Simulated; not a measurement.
Reactions of CH5FOSi (`C[SiH](O)F`).

Gas-phase electronic energies from the program, PBE0-D4/def2-TZVP geometries. CBS: MP2 limit from def2 TZ/QZ plus the TZ coupled-cluster correction, frozen cores. This one scheme is used for every species, atoms too. Open shells (•) are unrestricted, without spin–orbit coupling. Spin–orbit coupling would lower the free atoms: a little for F. For Se outer-core shells are correlated without core-valence functions, so the limit isn't a true one: a few kJ/mol of doubt a bond, and 10 to 20 or more in all where bonds break to atoms. Scalar relativity is left out up to krypton. One conformer a species, not always the lowest.

Question: Order these by ΔE at CCSD(T)/CBS, lowest first. (An estimate is asked.)
A. `C[SiH](O)F` + `O[SiH](O)S` → `O[SiH](O)S[SiH](O)F` + CH₄
B. `C[SiH](O)F` + F• → `C[SiH]([O])F`• + H–F
C. `C[SiH](O)F` + `[CH3]`• → `C[SiH]([O])F`• + CH₄
D. `C[SiH](O)F` + `[CH3]`• → `[CH2][SiH](O)F`• + CH₄
E. `C[SiH](O)F` + F• → `[CH2][SiH](O)F`• + H–F
F. `C[SiH](O)F` + H₂Se → `C[SiH](F)[SeH]` + H₂O
G. `C[SiH](O)F` + `C=C[SiH](O)O` → `C=C[Si@@H](O)O[Si@@H](C)O` + H–F

Answer: E (-139.8 kJ/mol), A (-79.6 kJ/mol), B (-60.1 kJ/mol), D (-16.1 kJ/mol), G (+21.9 kJ/mol), F (+41.6 kJ/mol), C (+63.6 kJ/mol).

Largest T1 diagnostic: 0.017, for `C[SiH]([O])F`•.

Wall-clock times of runs on species here (2 to 18 atoms): PBE0-D4/def2-TZVP relaxation (13 runs), 0.76 to 73 s each on 2 to 4 threads, plus one NVIDIA H100 GPU for 2 of the runs; PBE0-D4/def2-TZVP vibrational analysis (11 runs), 0.8 s to 2.1 min each on 2 to 4 threads. They ran on various AMD EPYC, Arm Neoverse and Intel Xeon processors (where recorded). Some hosts and some GPUs were shared, and the program was a development build.
